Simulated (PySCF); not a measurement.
Predicted microwave data (PBE0/def2-SVPD in PySCF (dipole) on a GFN2-xTB geometry, gas phase) for one isomer of C6H4F2:

```
Rotational constants : A = 5766, B = 744.7, C = 738.9 MHz
Dipole components    : |μa| = 2.59 D, |μb| = 0.00 D, |μc| = 0.31 D
Inertial defect      : -82.35 u·Å²
κ                    : -1.00
```

Question: Which candidate fits, each taken in the one conformer that was computed?
A. `Fc1cccc(F)c1`
B. `C#CCC#CC(F)F`

Answer: B. It is C#CCC#CC(F)F, a near-prolate asymmetric top, point group Cs. The candidates at the same level (rigid rotor, commonest isotopes):

| SMILES | A (MHz) | B (MHz) | C (MHz) | μa (D) | μb (D) | μc (D) | Δ (u·Å²) | point group | rotor |
| --- | --- | --- | --- | --- | --- | --- | --- | --- | --- |
| C#CCC#CC(F)F | 5766 | 744.7 | 738.9 | 2.59 | 0.00 | 0.31 | -82.35 | Cs | near-prolate asymmetric top |
| Fc1cccc(F)c1 | 3774 | 1763 | 1202 | 0.00 | 1.57 | 0.00 | 0.00 | C2v | asymmetric top |

`Fc1cccc(F)c1` has B 137 % too high. In the right answer the mirror of this Cs structure is the ac plane, so μb vanishes by symmetry. No structure here is proved a minimum.

Of two timed runs behind this (TDDFT PBE0/def2-SVPD; inputs of 12 atoms), the shorter took 44 s of wall time and the longer 51 s, on one thread of Arm Neoverse N1 (where recorded). Some hosts were shared with other jobs, which can slow a run.
